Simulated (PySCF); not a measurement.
**Correlation energy of At⁺ (astatine, charge +1)**

[Xe] 4f14 5d10 6s1 6p5, high-spin 3P determinant (an excited configuration). All numbers are calculated (PySCF 2.14, scalar relativity by spin-free X2C-1e, in ANO-RCC-VTZP (8s7p5d3f2g, 93 functions)). Frozen: [Kr] 4d10 4f14; 24 electrons correlated.

```csv
level,correlation energy (mhartree)
CCSD,-707.15
(T),-40.62
CCSD(T),-747.77
```

Diagnostics: T1 = 0.012, D1 = 0.0503, largest double amplitude 0.192.

Spin-orbit coupling, absent here, splits the open shell strongly. A double-excitation amplitude exceeds 0.15, a sign of near-degeneracy.

Cost of the coupled-cluster step: about 60 core-seconds, for 24 correlated electrons.

Iterations:

```
CC2 = 0
CCSD nocc = (np.int64(13), np.int64(11)), nmo = (63, 63)
frozen orbitals [[0, 1, 2, 3, 4, 5, 6, 7, 8, 9, 10, 11, 12, 13, 14, 15, 16, 17, 18, 19, 20, 21, 22, 23, 24, 25, 26, 27, 28, 29], [0, 1, 2, 3, 4, 5, 6, 7, 8, 9, 10, 11, 12, 13, 14, 15, 16, 17, 18, 19, 20, 21, 22, 23, 24, 25, 26, 27, 28, 29]]
max_cycle = 100
direct = 0
conv_tol = 1e-08
conv_tol_normt = 1e-06
diis_space = 8
diis_start_cycle = 0
Init t2, MP2 energy = -0.733977026410796
Init E_corr(UCCSD) = -0.733977026419793
cycle = 1  E_corr(UCCSD) = -0.672342996145807  dE = 0.0616340303  norm(t1,t2) = 0.111551
cycle = 2  E_corr(UCCSD) = -0.699072115573207  dE = -0.0267291194  norm(t1,t2) = 0.0728998
cycle = 3  E_corr(UCCSD) = -0.699153427874239  dE = -8.1312301e-05  norm(t1,t2) = 0.0434946
cycle = 4  E_corr(UCCSD) = -0.707538415309024  dE = -0.00838498743  norm(t1,t2) = 0.0201306
cycle = 5  E_corr(UCCSD) = -0.706844420713837  dE = 0.000693994595  norm(t1,t2) = 0.00392059
cycle = 6  E_corr(UCCSD) = -0.707156675522264  dE = -0.000312254808  norm(t1,t2) = 0.002332
cycle = 7  E_corr(UCCSD) = -0.707261858719655  dE = -0.000105183197  norm(t1,t2) = 0.00106792
cycle = 8  E_corr(UCCSD) = -0.707098295033064  dE = 0.000163563687  norm(t1,t2) = 0.000527708
cycle = 9  E_corr(UCCSD) = -0.707152683096124  dE = -5.43880631e-05  norm(t1,t2) = 0.000284474
cycle = 10  E_corr(UCCSD) = -0.707152791888457  dE = -1.08792333e-07  norm(t1,t2) = 0.000101162
cycle = 11  E_corr(UCCSD) = -0.707159197201306  dE = -6.40531285e-06  norm(t1,t2) = 0.000150404
cycle = 12  E_corr(UCCSD) = -0.707145762265521  dE = 1.34349358e-05  norm(t1,t2) = 0.000122642
cycle = 13  E_corr(UCCSD) = -0.707155085260579  dE = -9.32299506e-06  norm(t1,t2) = 6.80802e-05
cycle = 14  E_corr(UCCSD) = -0.707153416771198  dE = 1.66848938e-06  norm(t1,t2) = 1.21008e-05
cycle = 15  E_corr(UCCSD) = -0.707154835687934  dE = -1.41891674e-06  norm(t1,t2) = 5.97154e-06
cycle = 16  E_corr(UCCSD) = -0.707154490876935  dE = 3.44810998e-07  norm(t1,t2) = 1.72343e-06
cycle = 17  E_corr(UCCSD) = -0.707154620643222  dE = -1.29766286e-07  norm(t1,t2) = 5.96536e-07
cycle = 18  E_corr(UCCSD) = -0.707154638328077  dE = -1.76848559e-08  norm(t1,t2) = 1.97875e-07
cycle = 19  E_corr(UCCSD) = -0.707154639430124  dE = -1.10204623e-09  norm(t1,t2) = 6.43927e-08
UCCSD converged
E(UCCSD) = -22866.03250002472  E_corr = -0.7071546394301237
UCCSD(T) correction = -0.0406231841862535
```
